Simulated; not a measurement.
Species: H₂SiO, charge 0, singlet. H2SiO (SMILES [SiH2]=O).
wB97X-D3(BJ)/def2-SVP geometry:
```xyz
4

O      0.7998     0.4076     0.6173
Si    -0.3231    -0.1646    -0.2493
H     -0.3158    -1.5332    -0.8327
H     -1.5596     0.5776    -0.6147
```
Charge 0, spin multiplicity 1.

Hartree-Fock and MP2 correlation energies in hartree. UHF or UKS for unpaired electrons; spin-orbit terms are left out. Correlated methods leave the cores frozen. No relativity. The T1 diagnostic of H2OSi (O=[SiH2], singlet) reaches 0.023 in the sets run.

| basis | X | E(HF) | E(corr, MP2) |
|---|---|---|---|
| cc-pV(T+d)Z | 3 | -364.98581 | -0.36283 |
| cc-pV(Q+d)Z | 4 | -364.99613 | -0.39046 |
| cc-pV(5+d)Z | 5 | -364.99861 | withheld |

Problem. Fit E(corr) = E∞ + A/X³ to X = 3 and 4, predict X = 5, and compare with the run.

Solution. A = (-0.36283 - (-0.39046))/(1/27 - 1/64) = 1.2904; E∞ = -0.39046 - A/64 = -0.41062; at X = 5, E∞ + A/125 = -0.40030. The run gave -0.40212, 1.82 mEh below the prediction. The same form on X = 4 and 5 gives E∞ = -0.41435, 3.73 mEh below the first estimate.
